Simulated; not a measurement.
Bh IV, configuration [Rn] 5f14 6d3 7s1 (not the ground configuration).

Method: Dirac Kohn-Sham, PBEsol, spin-unpolarised, spherical densities, finite nucleus; open shells fill j = l - 1/2 first; Fermi nuclear charge, rms radius 5.97 fm (estimated from 0.836 A^(1/3) + 0.57 fm); computed with a radial shooting solver on a logarithmic mesh with Libxc functionals.

Energy parts (eV):
total: -1136926.94
kinetic: 1546645.63
electron-nucleus: -3075325.64
Hartree: 408900.42
exchange-correlation: -17147.35

Orbitals (lengths in bohr, moments of r in powers of bohr):
| orbital | occ. | eigenvalue (eV) | <r^2> |
|---|---|---|---|
| 1s1/2 | 2 | -169225.6 | 0.0001653 |
| 2s1/2 | 2 | -33653.51 | 0.002368 |
| 2p1/2 | 2 | -32716.30 | 0.001555 |
| 2p3/2 | 4 | -24330.24 | 0.002705 |
| 3s1/2 | 2 | -8914.132 | 0.01552 |
| 3p1/2 | 2 | -8462.963 | 0.01364 |
| 3p3/2 | 4 | -6456.943 | 0.01962 |
| 3d3/2 | 4 | -5748.288 | 0.01443 |
| 3d5/2 | 6 | -5386.051 | 0.01597 |
| 4s1/2 | 2 | -2493.740 | 0.07009 |
| 4p1/2 | 2 | -2276.896 | 0.06838 |
| 4p3/2 | 4 | -1716.074 | 0.09300 |
| 4d3/2 | 4 | -1376.485 | 0.08909 |
| 4d5/2 | 6 | -1281.640 | 0.09628 |
| 4f5/2 | 6 | -834.5815 | 0.08409 |
| 4f7/2 | 8 | -807.2381 | 0.08729 |
| 5s1/2 | 2 | -633.7152 | 0.2768 |
| 5p1/2 | 2 | -539.6230 | 0.2900 |
| 5p3/2 | 4 | -385.1421 | 0.3935 |
| 5d3/2 | 4 | -247.7892 | 0.4568 |
| 5d5/2 | 6 | -225.4175 | 0.4962 |
| 5f5/2 | 6 | -68.0719 | 0.7918 |
| 5f7/2 | 8 | -63.9735 | 0.8354 |
| 6s1/2 | 2 | -126.8927 | 1.239 |
| 6p1/2 | 2 | -95.7196 | 1.461 |
| 6p3/2 | 4 | -67.5937 | 2.142 |
| 6d3/2 | 3 | -33.2175 | 3.799 |
| 6d5/2 | 0 | -31.0089 | 4.221 |
| 7s1/2 | 1 | -31.8388 | 6.702 |

The highest occupied level is 7s1/2 at -31.839 eV. The density falls to 0.001 e/bohr^3 at r = 3.78 bohr. Summed over all electrons, <r^2> = 54.11 bohr^2, which gives a Langevin (diamagnetic) susceptibility term of -42.9 x 10^-6 cm^3/mol.

Run time: the run behind this took 0.21 s of wall time on one thread (processor not recorded).
